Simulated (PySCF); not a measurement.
All values below come from PySCF 2.14.0 with PBE-D3(BJ)/def2-TZVP // PBE0-D3(BJ)/def2-TZVP. Gas-phase values, no solvent. One relaxed conformer stands for a flexible species; it need not be the lowest. Excitations are Tamm–Dancoff values on a coarser integration grid. The basis has no diffuse functions, so Rydberg states are missing or too high.

Reference species (SMILES): `BBC#N` (neutral, multiplicity 1).

| Item | Value |
|---|---|
| LUMO | -3.97 eV |
| S1–T1 gap (TDA) | 0.54 eV |

Changed species: `B=BN=C`.

Task: Give the shifts of the LUMO and S1–T1 gap (TDA).

Result: the LUMO increases by 0.14 eV, to -3.83 eV; the S1–T1 gap (TDA) falls by 0.03 eV, to 0.51 eV.
